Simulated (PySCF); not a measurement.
Structure elucidation problem

Molecular formula: C₃H₁₂N₂Si₃. Simulated spectra:

1H NMR (400 MHz, computed): δ 5.39 (m, 1H), 3.73 (m, 3H), 3.46 (m, 1H), 3.39 (m, 1H), 2.67 (s, 6H).

13C{1H} NMR (computed): δ 125.9 (C), 42.7 (CH3).

- coordinates at the GFN2-xTB level
- σ from GIAO-PBE0/pcSseg-1
- run in PySCF 2.14
- in vacuum, one averaged value for each set of equivalent atoms, relativity neglected, one computed conformer

Chemical shifts δ = σref − σ; 1H, 13C against TMS, all at this level.

Q: Choose the structure that fits.
A. CN(C)[Si@@H](C#N)[SiH2][SiH3]
B. [H]/N=C\[C@H]1C[SiH2]N[SiH2][SiH2]1
C. C=C[Si@@H](N=C)N([SiH3])[SiH3]
D. NCC#C[SiH2]N([SiH3])[SiH3]

A: A. 

- Rings plus π bonds: 2 (no ring in the answer).
- 2 carbon signals for 3 carbons: some carbons are equivalent by symmetry or fast rotation.
- Carbon types of the structure: 1 × C, 2 × CH3, leaving 6 H on heteroatoms.
- δC 125.9: nitrile carbon; this is the usual window of a C≡N carbon, which has no attached hydrogen.
- δC 42.7: methyl carbon bonded to N; deshielded by the electronegative neighbour.
- δH 3.73: hydrogen on a silicon bonded to Si.
- δH 3.46, 3.39: hydrogen on a silicon bonded to 2 Si.
- δH 2.67: hydrogen on a methyl carbon bonded to N; its carbon carries N, an electronegative neighbour.

The others: [H]/N=C\[C@H]1C[SiH2]N[SiH2][SiH2]1 would give 3 carbon signals, not 2; NCC#C[SiH2]N([SiH3])[SiH3] would give 3 carbon signals, not 2; C=C[Si@@H](N=C)N([SiH3])[SiH3] would give 3 carbon signals, not 2.

Shifts are as computed. Against solution values, carbons near 30 ppm lie about +3 ppm off and those near 130 ppm about +5 ppm. Of 1211 compounds with measured shifts, 218 miss one by over three times the rms of a fit or turn the order of signals round; such compounds aren't used in these exercises. Multiplicities follow the n + 1 count of equivalent neighbours, as no J values were calculated; m marks all less simple cases, F and P coupling included.

Timing: 4 timed runs behind this (PBE0/pcSseg-1 NMR shielding; inputs of 20 atoms) needed 44 s to 2.5 min of wall time each, on one thread of Intel Xeon Platinum 8488C or Intel Xeon at 2.5 GHz. The hosts were shared with other jobs.
